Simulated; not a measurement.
fac-[Co(NCS)3(NH3)3]- (C3H9CoN6S3⁻), relaxed as a quartet with UKS PBE-D4/def2-SVP, starting from the GFN2-xTB geometry. Force threshold 0.03 eV/Å.

Another isomer (quartet) lies 0.18 eV lower at PBE0-D4/def2-TZVP; other spin states weren't run for this one.

Start:

Cartesian coordinates in Å:
```
C -2.158 -0.620 -2.236
C -1.644 2.005 1.875
C 2.399 1.680 -1.353
Co -0.195 0.588 -0.341
N -1.512 0.236 -1.760
N 1.382 0.376 1.463
N -1.119 1.862 0.835
N 0.946 -1.337 -1.207
N 1.235 1.616 -1.218
N -1.355 -1.110 0.898
S -3.023 -1.800 -2.879
S -2.339 2.193 3.300
S 3.985 1.751 -1.534
H 1.546 -0.498 1.946
H 1.037 1.057 2.129
H 2.262 0.717 1.093
H 1.302 -2.068 -0.603
H 1.719 -0.940 -1.728
H 0.297 -1.745 -1.869
H -1.857 -0.599 1.615
H -0.873 -1.888 1.331
H -2.037 -1.477 0.243
```

```tsv
step	energy (eV)	largest force component (eV/Å)	SCF passes
1	-82278.5882	2.009	33
2	-82278.8794	0.533	38
3	-82278.9271	0.363	36
4	-82278.9486	0.156	36
5	-82278.9713	0.062	38
6	-82278.9741	0.050	34
7	-82278.9903	0.279	43
8	-82278.9971	0.413	36
9	-82279.0187	0.034	39
10	-82279.0241	0.030	35
11 (rejected)	-82279.0039	0.605	46
12	-82279.0261	0.069	38
13 (rejected)	-82279.0261	0.114	37
14	-82279.0274	0.042	33
15	-82279.0280	0.063	37
16	-82279.0285	0.083	37
17	-82279.0292	0.088	38
18	-82279.0303	0.128	36
19	-82279.0312	0.164	32
20	-82279.0328	0.188	36
21	-82279.0338	0.212	36
22	-82279.0350	0.204	36
23	-82279.0359	0.183	35
24	-82279.0369	0.133	37
25	-82279.0375	0.097	36
26	-82279.0379	0.053	38
27	-82279.0381	0.026	31
```

Force components are those of the run's own axes.

End:

```tsv
atom	x (Å)	y (Å)	z (Å)
C1	-2.049	-0.798	-2.132
C2	-1.567	2.103	2.111
C3	2.410	1.542	-1.122
Co4	-0.207	0.495	-0.245
N5	-1.642	0.274	-1.780
N6	1.357	0.310	1.368
N7	-1.128	1.706	1.068
N8	0.854	-1.062	-1.427
N9	1.229	1.746	-1.136
N10	-1.410	-1.127	0.743
S11	-2.504	-2.335	-2.485
S12	-2.160	2.629	3.536
S13	3.994	1.135	-1.008
H14	1.321	-0.410	2.100
H15	1.178	1.210	1.834
H16	2.324	0.349	0.999
H17	1.838	-1.261	-1.197
H18	0.869	-0.562	-2.326
H19	0.347	-1.944	-1.597
H20	-2.198	-0.549	1.064
H21	-1.067	-1.639	1.565
H22	-1.790	-1.813	0.067
```

By distances, no bond broke or formed. The bond that changes most is Co4–N8, from 2.40 to 2.22 Å (atoms count from 1).

The force fell under the threshold at step 10, but the optimiser went on and released 0.014 eV more. No frequencies were taken in this run, so the end may be a saddle point.

Run time 96 s (2 threads of AMD EPYC 7R13 on a shared host and a share (18 GiB) of an NVIDIA H100 80GB HBM3), peak host memory 0.97 GiB.
